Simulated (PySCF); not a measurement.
C₄F₈. Atoms are numbered in the order given.

```xyz
12

F     -1.1198    -1.1198    -1.3326
C     -0.7735    -0.7735    -0.0950
F     -1.4654    -1.4654     0.7966
C     -0.7735     0.7735     0.0950
F     -1.4654     1.4654    -0.7966
F     -1.1198     1.1198     1.3326
C      0.7735     0.7735    -0.0950
F      1.4654     1.4654     0.7966
F      1.1198     1.1198    -1.3326
C      0.7735    -0.7735     0.0950
F      1.4654    -1.4654    -0.7966
F      1.1198    -1.1198     1.3326
```

Coordinates come from a PBE0-D3(BJ)/def2-SVP optimisation.

The numbers are results of HF/def2-SVP (PySCF), not measurements.

ESP charges are fitted to the potential on shells at 1.4 to 2.0 van der Waals radii. Atomic charges (e):

| atom | IAO | meta-Löwdin | Mulliken | Löwdin | ESP fit |
|---|---|---|---|---|---|
| F1 | -0.30 | -0.29 | -0.28 | ? | -0.27 |
| C2 | 0.60 | 0.58 | 0.57 | ? | 0.50 |
| F3 | -0.29 | -0.29 | -0.29 | ? | -0.23 |
| C4 | 0.60 | 0.58 | 0.57 | ? | 0.50 |
| F5 | -0.29 | -0.29 | -0.29 | ? | -0.23 |
| F6 | -0.30 | -0.29 | -0.28 | ? | -0.27 |
| C7 | 0.60 | 0.58 | 0.57 | ? | 0.50 |
| F8 | -0.29 | -0.29 | -0.29 | ? | -0.23 |
| F9 | -0.30 | -0.29 | -0.28 | ? | -0.27 |
| C10 | 0.60 | 0.58 | 0.57 | ? | 0.50 |
| F11 | -0.29 | -0.29 | -0.29 | ? | -0.23 |
| F12 | -0.30 | -0.29 | -0.28 | ? | -0.27 |

**Question.** Complete the blanks. (An estimate is asked for; the answer gives what the named calculation found.)

**Answer.** 
- F1, Löwdin: -0.09
- C2, Löwdin: 0.18
- F3, Löwdin: -0.09
- C4, Löwdin: 0.18
- F5, Löwdin: -0.09
- F6, Löwdin: -0.09
- C7, Löwdin: 0.18
- F8, Löwdin: -0.09
- F9, Löwdin: -0.09
- C10, Löwdin: 0.18
- F11, Löwdin: -0.09
- F12, Löwdin: -0.09

**Question.** Give the Mayer and Wiberg (Löwdin basis) orders of the bonds. (The exact figures need the calculation; the answer reports its results.)

**Answer.** 
```tsv
bond	Mayer	Wiberg
F1–C2	1.00	1.27
C2–F3	0.95	1.29
C2–C4	0.96	0.95
C4–F5	0.95	1.29
C4–F6	1.00	1.27
C4–C7	0.96	0.95
C7–F8	0.95	1.29
C7–F9	1.00	1.27
C2–C10	0.96	0.95
C7–C10	0.96	0.95
C10–F11	0.95	1.29
C10–F12	1.00	1.27
```
